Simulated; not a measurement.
Reaction (redistribution): `COBCCl` + `C[O][InH][Cl]` → `ClBCCl` + `C[O][InH][O]C`

Calculated with an electronic-structure code (gas phase, PBE0-D4/def2-TZVP geometries, no zero-point term in ΔE). CCSD(T)/CBS adds triple-zeta CCSD(T) − MP2 to the extrapolated MP2 energy (def2 sets, frozen cores). def2 core potentials past Kr. For In outer-core shells are correlated without core-valence functions, which leaves a few kJ/mol of doubt a bond. One conformer a species, not always the lowest.

```tsv
species	SCS-MP2/def2-TZVPP energy (Eh)
`COBCCl`	-639.26803
`C[O][InH][Cl]`	-764.73321
`ClBCCl`	-984.02618
`C[O][InH][O]C`	-419.91653
```

(1) Work out ΔE.

Largest T1 diagnostic among the species: 0.017.

## Answers

(1) ΔE = (-984.02618) + (-419.91653) − (-639.26803) − (-764.73321) = 0.05853 Eh = +153.7 kJ/mol. CCSD(T)/CBS gives +154.3 kJ/mol.

In def2-TZVPP, CCSD(T) changes the Hartree–Fock value by −27.0 kJ/mol (the triples alone add −4.2 kJ/mol) and MP2 changes it by −30.2 kJ/mol. From PBE to PBE0 (25 % exact exchange), in def2-TZVPP and without D4, ΔE moves by +9.1 kJ/mol.

Wall-clock times of runs on species here (7 to 12 atoms): PBE0-D4/def2-TZVPP single point (4 runs), 2.7 to 4 s each; PBE0-D4/def2-TZVP vibrational analysis (3 runs), 95 s to 3.9 min each. They ran on 2 to 4 threads of Arm Neoverse V1 (where recorded). Some hosts were shared, and the program was a development build.
